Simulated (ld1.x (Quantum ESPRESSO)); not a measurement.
## PBEsol PAW dataset for La, scalar-relativistic all-electron reference.

ld1.x (Quantum ESPRESSO) 7.5 was run on this input:

```
&input
   title='La', zed=57., rel=1, dft='PBESOL', iswitch=3,
   config='[Xe] 4f0 5d1 6s2 6p0',
   nld=4, rlderiv=3.75, eminld=-5.0, emaxld=5.0, deld=0.02
 /
 &inputp
   pseudotype=3, lpaw=.true., tm=.true., lloc=-2, rcloc=2.75,
   nlcc=.true.,
   which_augfun='PSQ', rmatch_augfun_nc=.true.,
   file_pseudopw='La.UPF', file_wfcaegen='ae.wfc', file_wfcncgen='nc.wfc', file_beta='beta', file_chi='chi', file_wfcusgen='us.wfc'
 /
8
5S  1  0   2.00   0.00  2.55  2.75  0.0
6S  2  0   2.00   0.00  2.55  2.75  0.0
5P  2  1   6.00   0.00  2.85  3.45  0.0
6P  3  1   0.00   0.00  2.85  3.45  0.0
5D  3  2   1.00   0.00  2.25  3.15  0.0
5D  3  2   0.00   0.60  2.25  3.15  0.0
4F  4  3   0.00   0.00  1.75  1.95  0.0
4F  4  3   0.00   0.80  1.75  1.95  0.0
 &test
   configts(1)='4f0 5s2 5p6 5d1 6s2 6p0'
 /
```

Command:

```bash
ld1.x < La.in > La.out
```

The program printed (shortened: banner, matrices, multipoles, cross overlaps and the repeated all-electron block are left out):

```
Program LD1 v.7.5
     --------------------------- All-electron run ----------------------------

     La
     scalar relativistic calculation

     atomic number is 57.00
     dft =PBESOL   lsd =0 sic =0 latt =0  beta=0.20 tr2=1.0E-14
     Exchange-correlation= PBESOL
                           (   1   4  10   8   0   0   0)
     mesh =1253 r(mesh) = 100.17801 a.u. xmin = -7.00 dx = 0.01250
     1 Ry =  13.60569312 eV, c = 137.03599908

     n l     nl                  e(Ry)          e(Ha)          e(eV)
     1 0     1S 1( 2.00)     -2846.9423     -1423.4712    -38734.6234
     2 0     2S 1( 2.00)      -453.2279      -226.6139     -6166.4793
     2 1     2P 1( 6.00)      -406.2622      -203.1311     -5527.4788
     3 0     3S 1( 2.00)       -96.9247       -48.4623     -1318.7272
     3 1     3P 1( 6.00)       -81.9297       -40.9648     -1114.7100
     4 0     4S 1( 2.00)       -19.5594        -9.7797      -266.1198
     4 1     4P 1( 6.00)       -14.6824        -7.3412      -199.7636
     3 2     3D 1(10.00)       -60.3741       -30.1871      -821.4321
     5 0     5S 1( 2.00)        -2.8626        -1.4313       -38.9478
     5 1     5P 1( 6.00)        -1.6463        -0.8232       -22.3991
     4 2     4D 1(10.00)        -7.6270        -3.8135      -103.7703
     4 3     4F 1( 0.00)        -0.3226        -0.1613        -4.3886
     5 2     5D 1( 1.00)        -0.2280        -0.1140        -3.1025
     6 0     6S 1( 2.00)        -0.2723        -0.1362        -3.7049
     6 1     6P 1( 0.00)        -0.0984        -0.0492        -1.3385

     final scf error:  5.7E-15 reached in  24 iterations

     Etot =  -16980.012292 Ry,   -8490.006146 Ha, -231024.836475 eV

     Ekin =   17960.356227 Ry,    8980.178114 Ha,  244363.095209 eV
     Encl =  -41099.905575 Ry,  -20549.952787 Ha, -559192.702637 eV
     Eh   =    6559.110629 Ry,    3279.555315 Ha,   89241.246379 eV
     Exc  =    -399.573574 Ry,    -199.786787 Ha,   -5436.475427 eV

     normalization and overlap integrals

     s(1S/1S) =  1.000000  <r> =   0.0251  <r2> =    0.0009  r(max) =   0.0161
     s(2S/2S) =  1.000000  <r> =   0.1075  <r2> =    0.0136  r(max) =   0.0914
     s(2P/2P) =  1.000000  <r> =   0.0943  <r2> =    0.0108  r(max) =   0.0729
     s(3S/3S) =  1.000000  <r> =   0.2853  <r2> =    0.0930  r(max) =   0.2610
     s(3P/3P) =  1.000000  <r> =   0.2833  <r2> =    0.0930  r(max) =   0.2546
     s(4S/4S) =  1.000000  <r> =   0.6544  <r2> =    0.4830  r(max) =   0.6108
     s(4P/4P) =  1.000000  <r> =   0.6933  <r2> =    0.5464  r(max) =   0.6341
     s(3D/3D) =  1.000000  <r> =   0.2600  <r2> =    0.0798  r(max) =   0.2111
     s(5S/5S) =  1.000000  <r> =   1.5559  <r2> =    2.7192  r(max) =   1.4112
     s(5P/5P) =  1.000000  <r> =   1.8038  <r2> =    3.6879  r(max) =   1.5792
     s(4D/4D) =  1.000000  <r> =   0.7679  <r2> =    0.6838  r(max) =   0.6750
     s(4F/4F) =  1.000000  <r> =   1.1800  <r2> =    1.8728  r(max) =   0.7460
     s(5D/5D) =  1.000000  <r> =   2.9998  <r2> =   10.8431  r(max) =   2.2132
     s(6S/6S) =  1.000000  <r> =   4.3979  <r2> =   21.8586  r(max) =   3.7884
     s(6P/6P) =  1.000000  <r> =   5.9146  <r2> =   40.0652  r(max) =   4.9256

     ------------------------ End of All-electron run ------------------------

     --------------------- Generating PAW atomic setup --------------------

      Generating local potential from pseudized AE potential:
      Matching radius rcloc =   2.7500
      Enforcing V''(0)=0 (lloc=-2)

      Local pseudo, rcloc= 2.737 Estimated cut-off energy=     4.37 Ry

      Computing core charge for nlcc:

       r > 1.14 : true rho core
       r < 1.14 : rho core = a sin(br)/r    a=  14.33  b=   2.38

      Integrated core pseudo-charge :   8.68
      Wfc-us  5S rcutus= 2.737  Estimated cut-off energy=     7.58 Ry
      Wfc-us  6S rcutus= 2.737  Estimated cut-off energy=    15.40 Ry
      Wfc-us  5P rcutus= 3.428  Estimated cut-off energy=     7.53 Ry
      Wfc-us  6P rcutus= 3.428  Estimated cut-off energy=    14.13 Ry
      Wfc-us  5D rcutus= 3.180  Estimated cut-off energy=    11.35 Ry
      Wfc-us  5D rcutus= 3.180  Estimated cut-off energy=    17.87 Ry
      Wfc-us  4F rcutus= 1.929  Estimated cut-off energy=    42.82 Ry
      Wfc-us  4F rcutus= 1.929  Estimated cut-off energy=    71.94 Ry

     Required augmentation: PSQ   radius:    3.450000
      Problem with multipole  3  1:  8  3 l3=  4      0.0000467
      Problem with multipole  6  2:  8  3 l3=  5      0.0000184
      Problem with multipole  7  3:  7  3 l3=  6     -0.0000188

     Q pseudized with Bessel functions
     Expected ecutrho=     283.6516 due to l1=  3   l2=  3

     Estimated PAW energy = -451.254130 Ryd

     ------------------- End of pseudopotential generation -------------------

     Computing logarithmic derivative in   3.76489
     Computing logarithmic derivative in   3.76489
     Computing the partial wave expansion
     R is outside the sphere for l=    0 j= 0.00
     R is outside the sphere for l=    0 j= 0.00
     R is outside the sphere for l=    1 j= 0.00
     R is outside the sphere for l=    1 j= 0.00
     R is outside the sphere for l=    2 j= 0.00
     R is outside the sphere for l=    2 j= 0.00
     R is outside the sphere for l=    3 j= 0.00
     R is outside the sphere for l=    3 j= 0.00

     ---------------------- Testing the pseudopotential ----------------------

     La
     scalar relativistic calculation

     atomic number is 57.00   valence charge is 11.00
     dft = SLA  PW   PSX  PSC   lsd =0 sic =0 latt =0  beta=0.20 tr2=1.0E-14
     mesh =1253 r(mesh) = 100.17801 xmin = -7.00 dx = 0.01250

     n l     nl             e AE (Ry)        e PS (Ry)    De AE-PS (Ry)
     4 3     4F   1( 0.00)       -0.32255       -0.32251       -0.00005
     1 0     5S   1( 2.00)       -2.86261       -2.86258       -0.00003
     2 1     5P   1( 6.00)       -1.64630       -1.64628       -0.00002
     3 2     5D   1( 1.00)       -0.22803       -0.22802       -0.00001
     2 0     6S   1( 2.00)       -0.27231       -0.27230       -0.00000
     3 1     6P   1( 0.00)       -0.09838       -0.09838       -0.00000

     eps = 1.8E-15  iter =  9

     Etot =  -16980.012292 Ry,   -8490.006146 Ha, -231024.836475 eV
     Etotps =  -451.254130 Ry,    -225.627065 Ha,   -6139.625212 eV

     Ekin =     108.072274 Ry,      54.036137 Ha,    1470.398192 eV
     Encl =    -209.047632 Ry,    -104.523816 Ha,   -2844.237926 eV
     Ehrt =      49.294890 Ry,      24.647445 Ha,     670.691147 eV
     Ecxc =    -399.573662 Ry,    -199.786831 Ha,   -5436.476625 eV
     (Ecc =     -14.470900 Ry,      -7.235450 Ha,    -196.886622 eV)

     ---------------------- End of pseudopotential test ----------------------
```

Generation and configuration tests took about 2.3 s on one core of a shared server CPU.

Transferability test of the new file with ld1.x, input:

```
&input
   title='La', zed=57., rel=1, dft='PBESOL', iswitch=2,
   config='[Xe] 4f0 5d1 6s2 6p0'
 /
 &test
   file_pseudo='La.UPF', nconf=8,
   configts(1)='4f0 5s2 5p6 5d1 6s2 6p0',
   configts(2)='4f0 5s2 5p6 5d1 6s1 6p0',
   configts(3)='4f0 5s2 5p6 5d1 6s0 6p0',
   configts(4)='4f0 5s2 5p6 5d0 6s0 6p0',
   configts(5)='4f0 5s2 5p5 5d1 6s2 6p0',
   configts(6)='4f0 5s1 5p6 5d1 6s2 6p0',
   configts(7)='4f1 5s2 5p6 5d1 6s0 6p0',
   configts(8)='4f1 5s2 5p6 5d0 6s1 6p0'
 /
```

```bash
ld1.x < La.test.in > La.test.out
```

Pseudopotential blocks of its output, shortened (energy terms left out; the distinct warnings before each block abridged to one line each):

```
     ---------------------- Testing the pseudopotential ----------------------

     n l     nl             e AE (Ry)        e PS (Ry)    De AE-PS (Ry)
     4 3     4F   1( 0.00)       -0.32255       -0.32251       -0.00005
     1 0     5S   1( 2.00)       -2.86261       -2.86258       -0.00003
     2 1     5P   1( 6.00)       -1.64630       -1.64628       -0.00002
     3 2     5D   1( 1.00)       -0.22803       -0.22802       -0.00001
     2 0     6S   1( 2.00)       -0.27231       -0.27230       -0.00000
     3 1     6P   1( 0.00)       -0.09838       -0.09838       -0.00000

     eps = 7.4E-15  iter =  8

     Etot =  -16980.012292 Ry,   -8490.006146 Ha, -231024.836475 eV
     Etotps =  -451.254131 Ry,    -225.627065 Ha,   -6139.625225 eV

     ---------------------- End of pseudopotential test ----------------------

          ---------------------- Testing the pseudopotential ----------------------

     n l     nl             e AE (Ry)        e PS (Ry)    De AE-PS (Ry)
     4 3     4F   1( 0.00)       -0.75174       -0.74992       -0.00182
     1 0     5S   1( 2.00)       -3.29167       -3.29119       -0.00048
     2 1     5P   1( 6.00)       -2.07391       -2.07363       -0.00028
     3 2     5D   1( 1.00)       -0.62685       -0.62691        0.00006
     2 0     6S   1( 1.00)       -0.61532       -0.61522       -0.00011
     3 1     6P   1( 0.00)       -0.39569       -0.39620        0.00051

     eps = 1.6E-15  iter = 11

     Etot =  -16979.571367 Ry,   -8489.785684 Ha, -231018.837384 eV
     Etotps =  -450.813176 Ry,    -225.406588 Ha,   -6133.625725 eV
     dEtot_ae =       0.440925 Ry
     dEtot_ps =       0.440955 Ry,   Delta E=      -0.000030 Ry

     ---------------------- End of pseudopotential test ----------------------

          ---------------------- Testing the pseudopotential ----------------------

     n l     nl             e AE (Ry)        e PS (Ry)    De AE-PS (Ry)
     4 3     4F   1( 0.00)       -1.25042       -1.24662       -0.00379
     1 0     5S   1( 2.00)       -3.78919       -3.78805       -0.00114
     2 1     5P   1( 6.00)       -2.56689       -2.56614       -0.00075
     3 2     5D   1( 1.00)       -1.07754       -1.07751       -0.00003
     2 0     6S   1( 0.00)       -0.98395       -0.98394       -0.00002
     3 1     6P   1( 0.00)       -0.71909       -0.72176        0.00267

     eps = 1.6E-15  iter = 10

     Etot =  -16978.774095 Ry,   -8489.387047 Ha, -231007.989938 eV
     Etotps =  -450.015909 Ry,    -225.007954 Ha,   -6122.778357 eV
     dEtot_ae =       1.238198 Ry
     dEtot_ps =       1.238222 Ry,   Delta E=      -0.000024 Ry

     ---------------------- End of pseudopotential test ----------------------

          BEWARE! Errors in PS-KS equations
     Warning: n=1, l=0 expected 0 nodes, found 1
     Warning: n=2, l=0 expected 1 nodes, found 3
     Warning: n=2, l=1 expected 0 nodes, found 1
     ---------------------- Testing the pseudopotential ----------------------

     n l     nl             e AE (Ry)        e PS (Ry)    De AE-PS (Ry)
     4 3     4F   1( 0.00)       -2.01115       -2.01115        0.00000
     1 0     5S   1( 2.00)       -4.53587       -5.82505        1.28919  !
     2 1     5P   1( 6.00)       -3.29014       -3.29014        0.00000
     3 2     5D   1( 0.00)       -1.71322       -1.71322        0.00000
     2 0     6S   1( 0.00)       -1.48184       -1.48184        0.00000
     3 1     6P   1( 0.00)       -1.15491       -1.15491        0.00000

     eps = 1.7E-27  iter =  6

     Etot =  -16977.384399 Ry,   -8488.692199 Ha, -230989.082163 eV
     Etotps =  -418.968748 Ry,    -209.484374 Ha,   -5700.360210 eV
     dEtot_ae =       2.627893 Ry
     dEtot_ps =      32.285383 Ry,   Delta E=     -29.657490 Ry

     ---------------------- End of pseudopotential test ----------------------

          BEWARE! Errors in PS-KS equations
     ---------------------- Testing the pseudopotential ----------------------

     n l     nl             e AE (Ry)        e PS (Ry)    De AE-PS (Ry)
     4 3     4F   1( 0.00)       -1.09218       -1.09218        0.00000
     1 0     5S   1( 2.00)       -3.59098       -4.69221        1.10123  !
     2 1     5P   1( 5.00)       -2.34060       -2.34060        0.00000
     3 2     5D   1( 1.00)       -0.80371       -0.83900        0.03529  !
     2 0     6S   1( 2.00)       -0.71276       -0.94446        0.23170  !
     3 1     6P   1( 0.00)       -0.46148       -0.46148        0.00000

     eps = 8.4E-26  iter =  6

     Etot =  -16978.029163 Ry,   -8489.014582 Ha, -230997.854626 eV
     Etotps =  -411.393167 Ry,    -205.696584 Ha,   -5597.289190 eV
     dEtot_ae =       1.983129 Ry
     dEtot_ps =      39.860963 Ry,   Delta E=     -37.877834 Ry

     ---------------------- End of pseudopotential test ----------------------
```

The test run then stopped with an error in new_paw_hamiltonian: “negative rho”.
